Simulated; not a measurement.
Ra I, configuration [Rn] 7s2.

Calculated with a radial shooting solver on a logarithmic mesh with Libxc functionals: scalar-relativistic Kohn-Sham, exchange-only B88, spin-polarised, spherical densities, point nucleus.

Energy parts (Ry):
total: -49941.4488
kinetic: 57798.1990
electron-nucleus: -125673.9017
Hartree: 18799.4692
exchange: -865.2153

Orbitals (lengths in bohr, moments of r in powers of bohr; <r^-3> diverges for s and p1/2; r(90%) holds 90 % of the orbital's charge):
orbital	occ.	eigenvalue (Ry)	<r>	<r^-3>	r(90%)
1s	2	-7662.390	0.01455	-	0.0268
2s	2	-1408.096	0.06116	-	0.0954
2p	6	-1185.841	0.05639	39450	0.0922
3s	2	-349.1975	0.1578	-	0.232
3p	6	-286.7956	0.1611	9404	0.241
3d	10	-229.0825	0.1463	1085	0.226
4s	2	-85.58364	0.3438	-	0.492
4p	6	-65.17753	0.3687	2410	0.533
4d	10	-43.43455	0.3843	250.5	0.570
4f	14	-19.93224	0.3877	54.32	0.606
5s	2	-17.73227	0.7313	-	1.03
5p	6	-11.64073	0.8257	527.7	1.18
5d	10	-4.99778	0.9965	42.28	1.46
6s	2	-2.49688	1.675	-	2.39
6p	6	-1.14864	2.105	74.09	3.07
7s	2	-0.19863	4.863	-	7.19

The highest occupied level is 7s at -2.703 eV. For comparison, the ionisation energy in NIST's Atomic Spectra Database is 5.278 eV (measured). In exact Kohn-Sham theory the highest level is minus the ionisation energy, but local and semilocal functionals leave it too shallow, through self-interaction and a potential that decays too fast; potentials with the right tail come closer. The density falls to 0.001 e/bohr^3 at r = 5.51 bohr.

Run on one thread of a shared host, so times are rough (Arm Neoverse N1): 0.42 s of CPU time, 0.42 s wall, 13 iterations on 2728 mesh points.

Beside tabulated values, note that scalar-relativistic runs lack spin-orbit coupling.
